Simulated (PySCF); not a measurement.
dimethyl selenide (C2H6Se), singlet, at a GFN2-xTB geometry; PySCF with M06/def2-SVP.

A correct input:

The PySCF input:
```python
from pyscf import gto, scf, dft

mol = gto.Mole()
mol.atom = '''
C 
Se 1 1.952575
C  2 1.952575 1 96.871555
H  1 1.087479 2 109.216621 3 60.528460
H  1 1.086141 4 110.049982 2 -117.981804
H  1 1.087479 5 110.049981 4 122.120569
H  3 1.087480 2 109.216621 1 -60.528459
H  3 1.086141 7 110.049982 2 117.981804
H  3 1.087480 8 110.049981 7 -122.120569
'''
mol.basis = 'def2-svp'
mol.verbose = 4
mol.build()

mf = dft.RKS(mol)
mf.xc = 'm06'
mf.kernel()
```

It converges to -2480.86374 Eh.

Edit:
```diff
 mf = dft.RKS(mol)
-mf.xc = 'm06'
+mf.xc = 'm60'
 mf.kernel()
```

### Question
What happens when this is run?

### Answer
The functional is misspelt as m60. The program stops before any SCF cycle: `KeyError: "LibXCFunctional: name 'M60' not found."`.

Edit:
```diff
 mf.xc = 'm06'
+mf.disp = 'd3-bj'
 mf.kernel()
```

### Question
What happens when this is run?

### Answer
The dispersion key is misspelt. The program stops before any SCF cycle: `ValueError: Unknown dispersion version d3-bj.`.

Edit:
```diff
 mol.basis = 'def2-svp'
+mol.charge = 1
 mol.build()
```

### Question
Predict the outcome of the edited job.

### Answer
The charge was typed as 1. The program stops before any SCF cycle: `RuntimeError: Electron number 51 and spin 0 are not consistent`.

Edit:
```diff
 mf.xc = 'm06'
-mf.kernel()
+mf.kernel
+print('E =', mf.e_tot)
```

### Question
What happens when this is run?

### Answer
mf.kernel was named but not called. No SCF is run; the script ends without an error and prints an energy of 0.
